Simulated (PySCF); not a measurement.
Cards and structures have been mixed up. Pair them.

Structures:
1. `N#CC1CCCC1`
2. `CC=C=CC(C)(F)F`
3. `O=S(=O)(Cl)C`

Card P (geometry PBE0-D3(BJ)/def2-TZVP):
- Rotational constants A, B, C: 4.644, 2.777, 2.678 GHz
- HOMO energy (B97-2/pcSseg-2): -8.99 eV
- Point group: Cs
- Dipole moment (B97-2/pcSseg-2): 3.85 D

Card Q (geometry PBE0-D3(BJ)/def2-TZVP):
* Rotational constants A, B, C: 5.174, 2.013, 1.762 GHz
* Isotropic shieldings of nuclei other than C and H, by class (GIAO B97-2/pcSseg-2): -22 (1 N) ppm
* Point group: C1
* 13C chemical shifts (computed TMS as zero) by class (GIAO B97-2/pcSseg-2): 130.5 (1 C), 36.2 (2 C), 31.3 (2 C), 29.1 (1 C) ppm
* HOMO energy (B97-2/pcSseg-2): -8.72 eV

Card R (geometry PBE0-D3(BJ)/def2-SVP):
* Rotational constants A, B, C: 4.230, 0.982, 0.966 GHz
* Static isotropic polarisability (wB97X-D/def2-SVPD): 78.0 au
* HOMO energy (wB97X-D/def2-SVPD): -9.54 eV
* Point group: C1
* Dipole moment (wB97X-D/def2-SVPD): 3.30 D
* Strongest line among the 6 lowest singlet transitions (TDDFT wB97X-D/def2-SVPD): S5 at 7.69 eV (161 nm, f = 1.051)
* Lowest singlet excitation (TDDFT wB97X-D/def2-SVPD): 5.74 eV (216 nm, f = 0.000)

All species are isolated and taken at one optimised geometry, non-relativistic unless stated; the electronic structure was computed with PySCF and density fitting. NMR classes are plain means over equivalent atoms (diastereotopic ones count apart unless rotation or inversion swaps them), as if these changed places fast.

Q: Which card belongs to which structure?

A: P = 3, Q = 1, R = 2. What ties each card to its structure:
- 1 (card Q), C6H9N, monoisotopic mass 95.1 u, 7 heavy atoms: 6 C in 4 classes; the least shielded carbon (130.5 ppm) is a nitrile carbon; an asymmetric top with C = 1.762 GHz.
- 2 (card R), C6H8F2, monoisotopic mass 118.1 u, 8 heavy atoms: an asymmetric top with C = 0.966 GHz, the lowest such constant on the cards; polarisability 78.0 au for 62 electrons; dipole 3.30 D.
- 3 (card P), CH3ClO2S, monoisotopic mass 114.0 u, 5 heavy atoms: point group Cs; an asymmetric top with C = 2.678 GHz, the highest such constant on the cards; dipole 3.85 D.

Wall times: B97-2/pcSseg-2 NMR shielding (2 runs, 8 to 16 atoms), 21 to 64 s each; TDDFT wB97X-D/def2-SVPD (16 atoms), 87 s; PBE0-D3(BJ)/def2-TZVP geometry optimisation (2 runs, 8 to 16 atoms), 63 s to 3.4 min each; PBE0-D3(BJ)/def2-SVP geometry optimisation (16 atoms), 2.6 min. They ran on one thread of Arm Neoverse V1 (where recorded). The times give a sense of scale, and aren't a controlled comparison. Some hosts were shared with other jobs.
